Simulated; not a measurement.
Species: Pd13+. Configuration: [Ar] 3d10 4s2 4p3. Method: scalar-relativistic Kohn-Sham, exchange-only r2SCAN, spin-polarised, spherical densities, finite nucleus; open shells are filled with parallel spins first (spin-orbit coupling, left out, can overturn this in heavy ions); meta-GGA in the generalised Kohn-Sham scheme; Fermi nuclear charge, rms radius 4.5318 fm; computed with a radial shooting solver on a logarithmic mesh with Libxc functionals.

Local quantities along the radius. ELF = 1/(1 + alpha^2) is the electron localisation function; alpha = (tau - tau_W)/tau_unif compares the Pauli kinetic energy density with that of the uniform gas (summed over spins); r v_xc is r times the local exchange-correlation potential of spin up (hartree bohr, multiplicative part alone); 4 pi r^2 rho is in e/bohr. tau is taken from the large components.

r (bohr)    ELF    alpha    r v_xc  4 pi r^2 rho
0.002048  0.999  0.02294   -0.1373         4.040
0.002327  0.999  0.02345   -0.1490         5.011
0.002624  0.999  0.02409   -0.1613         6.113
0.002982  0.999  0.02498   -0.1760         7.527
0.003389  0.999  0.02611   -0.1923         9.227
0.003852  0.999  0.02754   -0.2102         11.25
0.004378  0.999  0.02933   -0.2300         13.64
0.004936  0.999  0.03143   -0.2503         16.25
0.00561   0.999  0.03422   -0.2738         19.44
0.006377  0.999  0.03775   -0.2992         23.05
0.007247  0.998  0.04226   -0.3264         27.08
0.008171  0.998  0.04768   -0.3537         31.19
0.009287  0.997  0.05519   -0.3844         35.85
0.01056   0.996  0.06519   -0.4167         40.63
0.012     0.994  0.07873   -0.4505         45.36
0.01363   0.991  0.09745   -0.4855         49.78
0.01537   0.985   0.1220   -0.5195         53.39
0.01747   0.975   0.1592   -0.5571         56.39
0.01986   0.956   0.2140   -0.5961         58.25
0.02257   0.920   0.2956   -0.6342         58.82
0.02545   0.857   0.4086   -0.6608         58.16
0.02892   0.746   0.5833   -0.6579         56.40
0.03287   0.595   0.8249   -0.6083         54.01
0.03736   0.445    1.117   -0.5646         51.70
0.04246   0.344    1.381   -0.5892         50.30
0.04788   0.310    1.493   -0.6671         50.55
0.05441   0.338    1.399   -0.7026         52.93
0.06185   0.429    1.153   -0.7676         57.45
0.07029   0.558   0.8907   -0.8905         63.35
0.07925   0.668   0.7042   -0.9719         68.85
0.09007   0.744   0.5868    -1.027         72.97
0.1024    0.768   0.5497    -1.058         73.74
0.1164    0.737   0.5981    -1.082         70.48
0.1322    0.634   0.7592    -1.057         63.91
0.1491    0.480    1.041   -0.9548         56.59
0.1695    0.334    1.412   -0.9445         50.21
0.1926    0.291    1.560   -0.9058         47.58
0.2189    0.368    1.310    -1.067         49.33
0.2468    0.522   0.9569    -1.277         53.48
0.2805    0.677   0.6906    -1.406         57.38
0.3188    0.761   0.5599    -1.446         57.46
0.3624    0.780   0.5317    -1.414         52.07
0.4118    0.733   0.6032    -1.374         42.20
0.4643    0.605   0.8088    -1.152         31.45
0.5278    0.381    1.274   -0.9163         21.46
0.5998    0.232    1.818   -0.9585         14.86
0.6817    0.261    1.681    -1.082         11.57
0.7686    0.469    1.063    -1.210         10.11
0.8736    0.730   0.6084    -1.200         8.700
0.9929    0.845   0.4281    -1.182         6.693
1.128     0.853   0.4156    -1.108         4.331
1.283     0.778   0.5337   -0.9590         2.281
1.446     0.593   0.8278   -0.4502         1.015
1.644     0.279    1.608    0.2662        0.3349
1.868     0.065    3.804    0.2172       0.08367
2.123     0.008    11.07  -0.03332       0.01538
2.394     0.001    36.96  -0.03796      0.002307
2.721     0.000    170.5  -0.01402     0.0002111

On this mesh the ELF has minima near r = 0.048, 0.19, 0.60 bohr, which separate the shells, and maxima near 0.0014 (1.00), 0.10 (0.77), 0.36 (0.78), 1.1 (0.85).

Timing: the run behind this took 0.14 s of wall time on one thread of Arm Neoverse V2. The host was shared, so the time is rough.
